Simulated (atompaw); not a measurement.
**Building the PAW (atompaw) potential for nitrogen (PBE, scalar-relativistic).**

```json
{
 "Element": "N",
 "Generator": "atompaw 4.2.0.5",
 "Type": "PAW",
 "Functional": "PBE",
 "Relativity": "scalar-relativistic",
 "Frozen core": "[He]",
 "Valence charge": "5",
 "Reference configuration": "2s2 2p3",
 "Partial waves": "2s (bound): rc 1.10 bohr; 2s channel at -0.85 Ry: rc 1.10 bohr; 2p (bound): rc 2.05 bohr; 2p channel at -0.05 Ry: rc 2.05 bohr; 3d channel at -0.15 Ry: rc 2.05 bohr; 3d channel at 0.25 Ry: rc 2.05 bohr",
 "Local potential": "bessel scheme, radius 1.95 bohr",
 "Core correction": "smooth core density matched at 1.25 bohr",
 "Augmentation charge": "besselshape compensation charge, radius 1.95 bohr; PAW radius 2.05 bohr; waves and projectors: custom rrkj vanderbiltortho"
}
```

All-electron outer shells of the reference configuration (PBE, scalar-relativistic, ld1.x):

```json
{"shell": "1s", "level (eV)": "-384.72", "outermost node (bohr)": "–", "outermost maximum (bohr)": "0.15"}
{"shell": "2s", "level (eV)": "-18.58", "outermost node (bohr)": "0.32", "outermost maximum (bohr)": "1.02"}
{"shell": "2p", "level (eV)": "-7.09", "outermost node (bohr)": "–", "outermost maximum (bohr)": "0.98"}
```

Does the generator finish with these settings?

Yes, a potential is produced.

Estimate the cutoffs (Ry, on a coarse ladder) from which the occupation-weighted sum of valence levels, in a spherical-Bessel basis at the reference potential, stays within 10 and 1 mRy of its value at 400 Ry.

15 Ry and 25 Ry.

What does a ghost test show?

No extra level below or beside the all-electron valence levels (s, p, d, f tested).

Is the overlap operator S = 1 + Σ q|β⟩⟨β| positive definite (Bessel basis up to 400 Ry)?

Yes: its lowest eigenvalue is 0.78 (s channel).

Timing: the atompaw run behind this took 1.5 s (wall time) on one thread (processor not recorded).
